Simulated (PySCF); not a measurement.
**`C=C[C@@]1(C(=O)F)C[C@]1(C=C)OC`, C₉H₁₁FO₂**

Geometry:
```json
{"atom": "C1", "x (Å)": "2.370", "y (Å)": "0.716", "z (Å)": "-1.473"}
{"atom": "C2", "x (Å)": "1.624", "y (Å)": "-0.340", "z (Å)": "-1.192"}
{"atom": "C3", "x (Å)": "0.948", "y (Å)": "-0.626", "z (Å)": "0.094"}
{"atom": "C4", "x (Å)": "0.801", "y (Å)": "-2.069", "z (Å)": "0.323"}
{"atom": "O5", "x (Å)": "0.918", "y (Å)": "-2.959", "z (Å)": "-0.455"}
{"atom": "F6", "x (Å)": "0.501", "y (Å)": "-2.377", "z (Å)": "1.620"}
{"atom": "C7", "x (Å)": "1.047", "y (Å)": "0.292", "z (Å)": "1.291"}
{"atom": "C8", "x (Å)": "-0.263", "y (Å)": "0.273", "z (Å)": "0.576"}
{"atom": "C9", "x (Å)": "-0.635", "y (Å)": "1.421", "z (Å)": "-0.284"}
{"atom": "C10", "x (Å)": "-1.736", "y (Å)": "2.130", "z (Å)": "-0.095"}
{"atom": "O11", "x (Å)": "-1.294", "y (Å)": "-0.354", "z (Å)": "1.245"}
{"atom": "C12", "x (Å)": "-2.205", "y (Å)": "-1.064", "z (Å)": "0.430"}
{"atom": "H13", "x (Å)": "2.565", "y (Å)": "1.505", "z (Å)": "-0.767"}
{"atom": "H14", "x (Å)": "2.828", "y (Å)": "0.826", "z (Å)": "-2.441"}
{"atom": "H15", "x (Å)": "1.477", "y (Å)": "-1.112", "z (Å)": "-1.935"}
{"atom": "H16", "x (Å)": "1.670", "y (Å)": "1.167", "z (Å)": "1.197"}
{"atom": "H17", "x (Å)": "1.068", "y (Å)": "-0.174", "z (Å)": "2.265"}
{"atom": "H18", "x (Å)": "0.062", "y (Å)": "1.667", "z (Å)": "-1.072"}
{"atom": "H19", "x (Å)": "-2.423", "y (Å)": "1.902", "z (Å)": "0.703"}
{"atom": "H20", "x (Å)": "-1.978", "y (Å)": "2.970", "z (Å)": "-0.722"}
{"atom": "H21", "x (Å)": "-2.629", "y (Å)": "-0.428", "z (Å)": "-0.353"}
{"atom": "H22", "x (Å)": "-2.995", "y (Å)": "-1.408", "z (Å)": "1.095"}
{"atom": "H23", "x (Å)": "-1.724", "y (Å)": "-1.931", "z (Å)": "-0.038"}
```

Theory: GIAO HF/pcSseg-1 magnetisability, rotational g tensor and spin-rotation constants, non-relativistic, gas phase (PySCF 2.14.0). Geometry: GFN2-xTB.

Problem. How diamagnetic is it, and how anisotropic?

Solution. Isotropic -1729 × 10⁻³⁰ J/T², or -104.1 × 10⁻⁶ cm³/mol; principal values -1924, -1699, -1564 × 10⁻³⁰ J/T², anisotropy 315 × 10⁻³⁰ J/T² (root of half the summed squared differences of the principal values). The susceptibility is in cgs units.

Problem. Split it along the inertial axes a, b, c into diamagnetic and paramagnetic parts about the centre of mass, with the quadrupole moment.

Solution. 
```
axis  χ (10⁻⁶ cm³/mol)  diamagnetic (10⁻⁶ cm³/mol)  paramagnetic (10⁻⁶ cm³/mol)  summed x² of all electrons (Å²)  quadrupole Θ (D Å)
   a            -103.3                     -1180.0                       1076.7                            255.1               -9.28
   b            -102.7                     -1382.9                       1280.3                            207.3               +7.20
   c            -106.4                     -1961.5                       1855.1                             70.9               +2.09
```
Anisotropies 2χaa − χbb − χcc = +2.4 and 2χbb − χaa − χcc = +4.4 × 10⁻⁶ cm³/mol. Θ is traceless in Buckingham's convention.

Problem. And the rotational g tensor?

Solution. 
```csv
axis,rotational constant (GHz),g,nuclear part,electronic part
a,1.1699,-0.0105,0.5813,-0.5918
b,0.9383,-0.0130,0.5514,-0.5643
c,0.6465,-0.0069,0.5565,-0.5634
```
Asymmetric top; isotopes 12C, 19F, 1H, 16O; no vibrational averaging.

Time and hardware: the PySCF run behind this (23 atoms in its input) needed 2.6 min (wall time) on one thread of AMD EPYC, with a peak memory of 1.3 GiB. The host was shared, so the time is rough.
